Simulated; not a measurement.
Results at the PBE0-D4/def2-TZVP geometry: HOMO energy (PBE/def2-TZVPP) -5.16 eV; HOMO energy (PBE0/def2-TZVPP) -6.43 eV; LUMO energy (ωB97M-V/def2-TZVPP) 1.23 eV.

Each molecule was computed in one conformer, which needn't be the lowest.

(1) Which molecule gave them?
A. `C/C(O)=C/Cl`
B. `NC1(N)O[SiH2]1`
C. `N=C(N)O[SiH3]`
D. `BC[SiH2]S`

Results:

(1) B. The others give `N=C(N)O[SiH3]`: -5.79, -7.11, 1.65; `C/C(O)=C/Cl`: -5.35, -6.54, 2.68; `BC[SiH2]S`: -6.33, -7.52, 0.26.

Wall-clock times of runs on species here: PBE0-D4/def2-TZVP vibrational analysis (3 runs), 89 s to 3.4 min each. They ran on 2 to 4 threads of various Arm Neoverse and Intel Xeon processors. Shared hosts; development build.
